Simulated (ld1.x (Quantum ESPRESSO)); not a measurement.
Values are calculated unless marked as measured or tabulated.
## Hardness and transferability of assorted potentials

Generated with ld1.x 7.5 (TM, RRKJ, ultrasoft, PAW), atompaw 4.2 or ONCVPSP 4.0.1. The cutoff is in Ry: for ld1.x and atompaw files where the sum of valence levels is converged to 10 mRy in a Bessel basis, for ONCV files where the hardest occupied wave has 1 mHa per electron of residual kinetic energy. The error is the largest all-electron minus pseudo excitation energy over each file’s own test configurations (ionisations up to +4, promotions, holes and added fractions of an electron), all of which were solved. The labels leave out finer settings (local radius, basis sizes, second energies), which also bear on the numbers. Spin-polarised tests are not counted. The rows are a selection from randomly drawn settings: files with unsolved tests, undetermined cutoffs or missed reference levels are left out.

A true bound ghost makes a file unfit for plane-wave use even where its test errors are small: the radial tests pick states by their node count and pass the ghost by.

| element | potential | cutoff (Ry) | largest error (meV) | bound ghosts |
| --- | --- | --- | --- | --- |
| Ne | TM, LDA (PZ), non-relativistic, rc 0.75/1.20/1.25 (spd), local smoothed, core correction yes, reference 2s2 2p4 | 180 | +771 | none |
| Al | TM, LDA (PZ), scalar-relativistic, rc 2.15/2.30/1.95 (spd), local smoothed, core correction yes, reference 3s2 3p1 | 10 | -12 | none |
| Br | ultrasoft, PBEsol, scalar-relativistic, rc 1.30/1.85/1.55 (spd), local smoothed, core correction no, reference 4s2 4p5 | 21 | -51 | s |
| Mo | RRKJ, PBEsol, scalar-relativistic, rc 3.15/3.50/2.00 (spd), local s, core correction no, reference 4d5 5s1 5p0 | 35 | -289 | none |
| Hf | PAW, LDA (PZ), scalar-relativistic, rc 2.10/1.90/2.90/1.15 (spdf), local smoothed, core correction yes, reference 4f14 5s2 5p6 5d2 6s1 6p0 | 160 | -42 | none |
| Pb | TM, PBE, fully relativistic, rc 2.00/2.35 (sp), local s, core correction no, reference 6s2 6p1.5 | 21 | +205 | none |

**Question.** Fill in the row for Zn: TM, LDA (PZ), scalar-relativistic, rc 1.20/3.35 (sp), local smoothed, core correction yes, reference 4s1.75 4p0.25.

**Answer.** cutoff 140 Ry, largest error -170 meV, bound ghosts: s.

**Question.** Fill in the row for Po: TM semilocal, PBE, scalar-relativistic, rc 1.90/2.40/1.00 (spd), local p, core correction no, reference 5d10 6s2 6p4.

**Answer.** cutoff 140 Ry, largest error -162 meV, bound ghosts: none.

Time and hardware: 8 timed runs behind this needed 1.1 to 3.7 s of wall time each (median 1.8 s), on one thread (processor not recorded).
